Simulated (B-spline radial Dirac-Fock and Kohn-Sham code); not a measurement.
# X-ray scattering factor of Mt⁸³⁺

System: Mt⁸³⁺, [Ar] 3d8 (predicted ground configuration).

These are calculated numbers from an atomic code on a B-spline grid; the model is Dirac-Fock orbitals of the configuration average with a finite nucleus. f₀ is the Fourier transform of the spherical electron density, S the Waller-Hartree incoherent function, and s = sin θ/λ.

| s (Å⁻¹) | f₀ | S |
| --- | --- | --- |
| 0 | 26.000 | 0.000 |
| 0.04 | 25.997 | 0.003 |
| 0.05 | 25.995 | 0.004 |
| 0.07 | 25.991 | 0.008 |
| 0.09 | 25.985 | 0.013 |
| 0.11 | 25.978 | 0.020 |
| 0.13 | 25.970 | 0.027 |
| 0.17 | 25.948 | 0.047 |
| 0.21 | 25.921 | 0.071 |
| 0.26 | 25.878 | 0.109 |
| 0.33 | 25.805 | 0.175 |
| 0.41 | 25.699 | 0.269 |
| 0.51 | 25.537 | 0.414 |
| 0.64 | 25.275 | 0.645 |
| 0.8 | 24.880 | 0.993 |
| 0.99 | 24.312 | 1.488 |
| 1.24 | 23.420 | 2.254 |
| 1.55 | 22.127 | 3.340 |
| 1.94 | 20.294 | 4.836 |
| 2.42 | 17.892 | 6.730 |
| 3.03 | 14.906 | 9.020 |
| 3.78 | 11.735 | 11.479 |
| 4.73 | 8.827 | 14.004 |

f₀ starts at the number of electrons, 26, and has fallen to half at s ≈ 3.48 Å⁻¹. The sum of ⟨r²⟩ over the electrons is 0.2448 bohr².
